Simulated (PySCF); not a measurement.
PySCF input file for C₄H₅NSi, SMILES N#CC1=CC[SiH2]1, HF/def2-TZVP. Geometry optimised at B3LYP-D3(BJ)/def2-SVP. The structure was generated by enumeration, and PubChem lists no compound with its InChIKey, so it may never have been made.

```python
import numpy as np
from pyscf import gto, scf, dft, lo
from pyscf.data import radii
from pyscf.prop.polarizability import rks as pol

mol = gto.M(
    atom='''
    N    -0.15115015   -3.01878801   -0.00000000
    C    -0.00202442   -1.86553752   -0.00000000
    C     0.12381868   -0.45323660   -0.00000000
    C     1.25360450    0.30351128   -0.00000000
    C     0.84410868    1.76599453   -0.00000000
    Si   -0.95375244    1.09748727    0.00000000
    H     2.28698205   -0.06930125   -0.00000000
    H     1.17869162    2.32258697   -0.89145002
    H     1.17869162    2.32258697    0.89145002
    H    -1.77541236    1.34321579   -1.21747119
    H    -1.77541235    1.34321578    1.21747119
    ''',
    basis='def2-TZVP',
    charge=0,
    spin=0,
    symmetry=True,
    max_memory=1600,
    verbose=4,
)
mf = scf.RHF(mol).density_fit(auxbasis='def2-universal-jkfit')
mf.conv_tol = 1e-10
mf.max_cycle = 100
mf.kernel()
mf.analyze()

# [left out here: the lines that compute and print the populations, bond orders and multipoles]
```

It prints:

```
PySCF version 2.14.0

[INPUT] verbose = 4
[INPUT] num. atoms = 11
[INPUT] num. electrons = 50
[INPUT] charge = 0
[INPUT] spin (= nelec alpha-beta = 2S) = 0
[INPUT] symmetry True subgroup None
[INPUT] Mole.unit = angstrom
[INPUT] Symbol           X                Y                Z      unit          X                Y                Z       unit  Magmom
[INPUT]  1 N     -0.151150150000  -3.018788010000   0.000000000000 AA   -0.285632387187  -5.704682567021   0.000000000000 Bohr   0.0
[INPUT]  2 C     -0.002024420000  -1.865537520000   0.000000000000 AA   -0.003825599361  -3.525354987900   0.000000000000 Bohr   0.0
[INPUT]  3 C      0.123818680000  -0.453236600000   0.000000000000 AA    0.233983394305  -0.856493043629   0.000000000000 Bohr   0.0
[INPUT]  4 C      1.253604500000   0.303511280000   0.000000000000 AA    2.368969173522   0.573553194916   0.000000000000 Bohr   0.0
[INPUT]  5 C      0.844108680000   1.765994530000   0.000000000000 AA    1.595134224568   3.337245999180   0.000000000000 Bohr   0.0
[INPUT]  6 Si    -0.953752440000   1.097487270000   0.000000000000 AA   -1.802330902236   2.073950365497   0.000000000000 Bohr   0.0
[INPUT]  7 H      2.286982050000  -0.069301250000   0.000000000000 AA    4.321769726296  -0.130960382590   0.000000000000 Bohr   0.0
[INPUT]  8 H      1.178691620000   2.322586970000  -0.891450020000 AA    2.227404347120   4.389053273783  -1.684596391538 Bohr   0.0
[INPUT]  9 H      1.178691620000   2.322586970000   0.891450020000 AA    2.227404347120   4.389053273783   1.684596391538 Bohr   0.0
[INPUT] 10 H     -1.775412360000   1.343215790000  -1.217471190000 AA   -3.355043118568   2.538309969291  -2.300687113648 Bohr   0.0
[INPUT] 11 H     -1.775412350000   1.343215780000   1.217471190000 AA   -3.355043099670   2.538309950394   2.300687113648 Bohr   0.0

nuclear repulsion = 241.735113774292
point group symmetry = Cs
symmetry origin: [3.77945222e-10 4.15739781e-09 0.00000000e+00]
[...]
MO #202 (A' #131), energy= 5.05654217602805 occ= 0
MO #203 (A" #72), energy= 5.1061527112245 occ= 0
MO #204 (A' #132), energy= 5.12535853612003 occ= 0
MO #205 (A' #133), energy= 5.20708293990511 occ= 0
MO #206 (A' #134), energy= 5.28751215315925 occ= 0
MO #207 (A' #135), energy= 5.55948571073461 occ= 0
MO #208 (A" #73), energy= 5.61518229683287 occ= 0
MO #209 (A' #136), energy= 5.73209232006872 occ= 0
MO #210 (A' #137), energy= 6.09257592916579 occ= 0
MO #211 (A" #74), energy= 6.12598764631095 occ= 0
MO #212 (A' #138), energy= 6.21023659377485 occ= 0
MO #213 (A' #139), energy= 6.58255168096594 occ= 0
MO #214 (A" #75), energy= 6.76595724281023 occ= 0
MO #215 (A' #140), energy= 6.99729511918296 occ= 0
MO #216 (A' #141), energy= 7.2623803061063 occ= 0
MO #217 (A' #142), energy= 12.0702122019354 occ= 0
MO #218 (A' #143), energy= 23.2815848239554 occ= 0
MO #219 (A' #144), energy= 23.3983636628129 occ= 0
MO #220 (A' #145), energy= 24.0591545838568 occ= 0
MO #221 (A' #146), energy= 24.5819484307227 occ= 0
MO #222 (A' #147), energy= 33.4180247802267 occ= 0
 ** Mulliken pop on meta-lowdin orthogonal AOs  **
 ** Mulliken pop  **
pop of  0 N 1s            1.99999
pop of  0 N 2s            1.55719
pop of  0 N 3s            0.01495
pop of  0 N 4s            0.00034
pop of  0 N 5s            0.00014
pop of  0 N 2px           1.10183
pop of  0 N 2py           1.47113
pop of  0 N 2pz           1.08402
pop of  0 N 3px           0.00133
pop of  0 N 3py           0.00170
pop of  0 N 3pz           0.00189
pop of  0 N 4px           0.00007
pop of  0 N 4py           0.00085
pop of  0 N 4pz           0.00003
pop of  0 N 3dxy          0.00440
pop of  0 N 3dyz          0.00397
pop of  0 N 3dz^2         0.00269
pop of  0 N 3dxz          0.00006
pop of  0 N 3dx2-y2       0.00776
pop of  0 N 4dxy          0.00002
pop of  0 N 4dyz          0.00002
pop of  0 N 4dz^2         0.00008
pop of  0 N 4dxz          0.00000
pop of  0 N 4dx2-y2       0.00021
pop of  0 N 4f-3          0.00048
pop of  0 N 4f-2          0.00000
pop of  0 N 4f-1          0.00033
pop of  0 N 4f+0          0.00004
pop of  0 N 4f+1          0.00001
pop of  0 N 4f+2          0.00006
pop of  0 N 4f+3          0.00016
pop of  1 C 1s            1.99998
pop of  1 C 2s            0.91890
pop of  1 C 3s            0.01076
pop of  1 C 4s            0.00051
pop of  1 C 5s            0.00030
pop of  1 C 2px           0.91960
pop of  1 C 2py           1.04623
pop of  1 C 2pz           0.93817
pop of  1 C 3px           0.00310
pop of  1 C 3py           0.01255
pop of  1 C 3pz           0.00059
pop of  1 C 4px           0.00023
pop of  1 C 4py           0.00061
pop of  1 C 4pz           0.00013
pop of  1 C 3dxy          0.00302
pop of  1 C 3dyz          0.00313
pop of  1 C 3dz^2         0.00101
pop of  1 C 3dxz          0.00022
pop of  1 C 3dx2-y2       0.00287
pop of  1 C 4dxy          0.00038
pop of  1 C 4dyz          0.00021
pop of  1 C 4dz^2         0.00006
pop of  1 C 4dxz          0.00002
pop of  1 C 4dx2-y2       0.00021
pop of  1 C 4f-3          0.00222
pop of  1 C 4f-2          0.00004
pop of  1 C 4f-1          0.00142
pop of  1 C 4f+0          0.00037
pop of  1 C 4f+1          0.00008
pop of  1 C 4f+2          0.00057
pop of  1 C 4f+3          0.00099
pop of  2 C 1s            1.99999
pop of  2 C 2s            1.00949
pop of  2 C 3s            0.00363
pop of  2 C 4s            0.00262
pop of  2 C 5s            0.00037
pop of  2 C 2px           1.17336
pop of  2 C 2py           1.04043
pop of  2 C 2pz           1.06270
pop of  2 C 3px           0.00320
pop of  2 C 3py           0.00293
pop of  2 C 3pz           0.00630
pop of  2 C 4px           0.00178
pop of  2 C 4py           0.00296
pop of  2 C 4pz           0.00051
pop of  2 C 3dxy          0.00200
pop of  2 C 3dyz          0.00130
pop of  2 C 3dz^2         0.00299
pop of  2 C 3dxz          0.00122
pop of  2 C 3dx2-y2       0.00196
pop of  2 C 4dxy          0.00058
pop of  2 C 4dyz          0.00038
pop of  2 C 4dz^2         0.00027
pop of  2 C 4dxz          0.00007
pop of  2 C 4dx2-y2       0.00046
pop of  2 C 4f-3          0.00089
pop of  2 C 4f-2          0.00003
pop of  2 C 4f-1          0.00077
pop of  2 C 4f+0          0.00051
pop of  2 C 4f+1          0.00034
pop of  2 C 4f+2          0.00024
pop of  2 C 4f+3          0.00058
pop of  3 C 1s            1.99999
pop of  3 C 2s            1.01188
pop of  3 C 3s            0.00306
pop of  3 C 4s            0.00047
pop of  3 C 5s            0.00009
pop of  3 C 2px           1.08302
pop of  3 C 2py           1.02945
pop of  3 C 2pz           0.84163
pop of  3 C 3px           0.00295
pop of  3 C 3py           0.00424
pop of  3 C 3pz           0.00563
pop of  3 C 4px           0.00120
pop of  3 C 4py           0.00025
pop of  3 C 4pz           0.00029
pop of  3 C 3dxy          0.00296
pop of  3 C 3dyz          0.00086
pop of  3 C 3dz^2         0.00286
pop of  3 C 3dxz          0.00272
pop of  3 C 3dx2-y2       0.00193
pop of  3 C 4dxy          0.00038
pop of  3 C 4dyz          0.00005
pop of  3 C 4dz^2         0.00021
pop of  3 C 4dxz          0.00006
pop of  3 C 4dx2-y2       0.00068
pop of  3 C 4f-3          0.00067
pop of  3 C 4f-2          0.00004
pop of  3 C 4f-1          0.00028
pop of  3 C 4f+0          0.00017
pop of  3 C 4f+1          0.00061
pop of  3 C 4f+2          0.00003
pop of  3 C 4f+3          0.00034
pop of  4 C 1s            1.99999
pop of  4 C 2s            1.05752
pop of  4 C 3s            0.00169
pop of  4 C 4s            0.00305
pop of  4 C 5s            0.00019
pop of  4 C 2px           1.21796
pop of  4 C 2py           1.01398
pop of  4 C 2pz           1.11958
pop of  4 C 3px           0.00288
pop of  4 C 3py           0.00256
pop of  4 C 3pz           0.00160
pop of  4 C 4px           0.00165
pop of  4 C 4py           0.00043
pop of  4 C 4pz           0.00073
pop of  4 C 3dxy          0.00097
pop of  4 C 3dyz          0.00148
pop of  4 C 3dz^2         0.00342
pop of  4 C 3dxz          0.00043
pop of  4 C 3dx2-y2       0.00289
pop of  4 C 4dxy          0.00038
pop of  4 C 4dyz          0.00039
pop of  4 C 4dz^2         0.00026
pop of  4 C 4dxz          0.00045
pop of  4 C 4dx2-y2       0.00020
pop of  4 C 4f-3          0.00014
pop of  4 C 4f-2          0.00024
pop of  4 C 4f-1          0.00109
pop of  4 C 4f+0          0.00002
pop of  4 C 4f+1          0.00036
pop of  4 C 4f+2          0.00007
pop of  4 C 4f+3          0.00047
pop of  5 Si 1s           2.00000
pop of  5 Si 2s           1.99991
pop of  5 Si 3s           1.00417
pop of  5 Si 4s           0.00335
pop of  5 Si 5s           0.00009
pop of  5 Si 2px          1.99999
pop of  5 Si 2py          1.99999
pop of  5 Si 2pz          2.00000
pop of  5 Si 3px          0.70386
pop of  5 Si 3py          0.58828
pop of  5 Si 3pz          0.80799
pop of  5 Si 4px          0.00916
pop of  5 Si 4py          0.00697
pop of  5 Si 4pz          0.00902
pop of  5 Si 5px          0.00063
pop of  5 Si 5py          0.00050
pop of  5 Si 5pz          0.00024
pop of  5 Si 6px          0.00001
pop of  5 Si 6py          0.00001
pop of  5 Si 6pz          0.00001
pop of  5 Si 3dxy         0.00974
pop of  5 Si 3dyz         0.00496
pop of  5 Si 3dz^2        0.01071
pop of  5 Si 3dxz         0.01239
pop of  5 Si 3dx2-y2      0.00739
pop of  5 Si 4dxy         0.00164
pop of  5 Si 4dyz         0.00031
pop of  5 Si 4dz^2        0.00107
pop of  5 Si 4dxz         0.00380
pop of  5 Si 4dx2-y2      0.00172
pop of  5 Si 4f-3         0.00039
pop of  5 Si 4f-2         0.00064
pop of  5 Si 4f-1         0.00020
pop of  5 Si 4f+0         0.00025
pop of  5 Si 4f+1         0.00148
pop of  5 Si 4f+2         0.00048
pop of  5 Si 4f+3         0.00020
pop of  6 H 1s            0.86992
pop of  6 H 2s            0.00653
pop of  6 H 3s            0.00249
pop of  6 H 2px           0.00124
pop of  6 H 2py           0.00028
pop of  6 H 2pz           0.00004
pop of  7 H 1s            0.88233
pop of  7 H 2s            0.00434
pop of  7 H 3s            0.00188
pop of  7 H 2px           0.00017
pop of  7 H 2py           0.00041
pop of  7 H 2pz           0.00070
pop of  8 H 1s            0.88233
pop of  8 H 2s            0.00434
pop of  8 H 3s            0.00188
pop of  8 H 2px           0.00017
pop of  8 H 2py           0.00041
pop of  8 H 2pz           0.00070
pop of  9 H 1s            1.12131
pop of  9 H 2s            0.00358
pop of  9 H 3s            0.00100
pop of  9 H 2px           0.00167
pop of  9 H 2py           0.00020
pop of  9 H 2pz           0.00380
pop of  10 H 1s           1.12131
pop of  10 H 2s           0.00358
pop of  10 H 3s           0.00100
pop of  10 H 2px          0.00167
pop of  10 H 2py          0.00020
pop of  10 H 2pz          0.00380
 [note: PySCF takes these on meta-Lowdin orbitals]
 ** Mulliken atomic charges  **
charge of    0N =     -0.25577
charge of    1C =      0.13152
charge of    2C =     -0.32486
charge of    3C =      0.00100
charge of    4C =     -0.43706
charge of    5Si =      0.80846
charge of    6H =      0.11951
charge of    7H =      0.11017
charge of    8H =      0.11017
charge of    9H =     -0.13157
charge of   10H =     -0.13157
Dipole moment(X, Y, Z, Debye):  1.01710,  5.05546, -0.00000
Mulliken charges [-0.1848 -0.2082 -0.067  -0.0023 -0.3897  0.5098  0.152   0.1299  0.1299
 -0.0348 -0.0348] spin [0. 0. 0. 0. 0. 0. 0. 0. 0. 0. 0.]
lowdin charges [ 0.0282 -0.1681 -0.2258 -0.0627 -0.3196  0.4388  0.1357  0.1304  0.1304
 -0.0437 -0.0437] spin [0. 0. 0. 0. 0. 0. 0. 0. 0. 0. 0.]
meta_lowdin charges [-0.2558  0.1315 -0.3249  0.001  -0.4371  0.8085  0.1195  0.1102  0.1102
 -0.1316 -0.1316] spin [0. 0. 0. 0. 0. 0. 0. 0. 0. 0. 0.]
IAO charges [-0.278   0.1623 -0.3848 -0.0294 -0.5431  0.9812  0.149   0.1384  0.1384
 -0.1669 -0.1669] spin [0. 0. 0. 0. 0. 0. 0. 0. 0. 0. 0.]
bond order N1-C2: Mayer 3.015, Wiberg (Lowdin) 3.271
bond order N1-C3: Mayer -0.038, Wiberg (Lowdin) 0.238
bond order C2-C3: Mayer 0.916, Wiberg (Lowdin) 1.327
bond order C2-C4: Mayer -0.007, Wiberg (Lowdin) 0.240
bond order C3-C4: Mayer 1.803, Wiberg (Lowdin) 1.828
bond order C3-C5: Mayer -0.040, Wiberg (Lowdin) 0.280
bond order C4-C5: Mayer 0.953, Wiberg (Lowdin) 1.215
bond order C2-Si6: Mayer 0.016, Wiberg (Lowdin) 0.124
bond order C3-Si6: Mayer 0.942, Wiberg (Lowdin) 0.978
bond order C4-Si6: Mayer 0.049, Wiberg (Lowdin) 0.449
bond order C5-Si6: Mayer 0.944, Wiberg (Lowdin) 1.033
bond order C4-H7: Mayer 0.934, Wiberg (Lowdin) 0.858
bond order C5-H8: Mayer 0.959, Wiberg (Lowdin) 0.874
bond order C5-H9: Mayer 0.959, Wiberg (Lowdin) 0.874
bond order Si6-H10: Mayer 0.967, Wiberg (Lowdin) 0.940
bond order Si6-H11: Mayer 0.967, Wiberg (Lowdin) 0.940
dipole / D [ 1.0171  5.0555 -0.    ] traceless quadrupole (Buckingham) / D A [[ 10.0178  -0.696    0.    ]
 [ -0.696  -14.3204  -0.    ]
 [  0.      -0.       4.3026]]
ESP charges [-0.4698  0.357  -0.2459  0.0433 -0.5018  0.5807  0.1417  0.1602  0.1602
 -0.1128 -0.1128]
Isotropic polarizability 71.677921495
Polarizability anisotropy 35.8792308487
```

Self-consistency was reached. Polarizabilities are in bohr³. The anisotropy that PySCF prints uses only the diagonal elements of the tensor; in these axes the xy element is 6.97 bohr³, so the full, rotation-invariant anisotropy is somewhat larger.

Cost: about 29 core-seconds (a rough figure).
